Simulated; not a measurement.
`CC(=N)[SeH]` + `[SeH][SiH]([SeH])[SeH]` → `[SeH][Si]([SeH])([SeH])[SeH]` + `CC=N`  (formal exchange of groups at the Se–C bond)

Calculated with an electronic-structure code (gas phase, PBE0-D4/def2-TZVP geometries, no zero-point term in ΔE). CCSD(T)/CBS adds triple-zeta CCSD(T) − MP2 to the extrapolated MP2 energy (def2 sets, frozen cores). DFT in def2-TZVPP. B3LYP here is the variant with VWN-RPA as its local correlation; programs differ in this. For Se outer-core shells are correlated without core-valence functions, which leaves a few kJ/mol of doubt a bond. Scalar relativity is left out up to krypton. Each species was taken in one conformer, which may not be the lowest.

| level | ΔE (kJ/mol) | difference from CCSD(T)/CBS |
| --- | --- | --- |
| PBE-D4 | -79.1 | 7.0 |
| PBE0-D4 | -85.3 | 0.8 |
| B3LYP-D4 | -82.5 | 3.6 |
| ωB97M-V | -84.9 | 1.2 |
| B2PLYP | -78.2 | 7.9 |
| r2SCAN | -75.3 | 10.8 |
| PBE0 | -80.4 | 5.7 |
| HF/def2-TZVPP | -82.1 | 4.0 |
| MP2/def2-TZVPP | -85.5 | 0.6 |
| HF/CBS(def2) | -81.2 | 4.9 |
| CCSD(T)/CBS | -86.1 | 0 |

Largest T1 diagnostic among the species: 0.012.

From PBE to PBE0 (25 % exact exchange), in def2-TZVPP and without D4, ΔE moves by −6.3 kJ/mol. The D4 term adds −8.5 kJ/mol with B3LYP and −4.8 kJ/mol with PBE0; it sums over pairs of atoms, weighted by their polarisabilities, and B3LYP, whose exchange is more repulsive, gets the larger term.

CCSD(T)/CBS has its own doubt, a few kJ/mol and more with outer-core shells, so smaller differences from it don't rank the levels.

Wall times of runs on species here (8 to 9 atoms): PBE0-D4/def2-TZVPP single point (4 runs), 1.1 to 8 s each on 2 to 4 threads, plus one NVIDIA H100 GPU for one of the runs; PBE0-D4/def2-TZVP vibrational analysis (3 runs), 29 to 93 s each on 2 to 4 threads, plus one NVIDIA H100 GPU for one of the runs. They ran on AMD EPYC 7R13 or Arm Neoverse V2 (where recorded). Some hosts and some GPUs were shared with other jobs. The program was a development build.
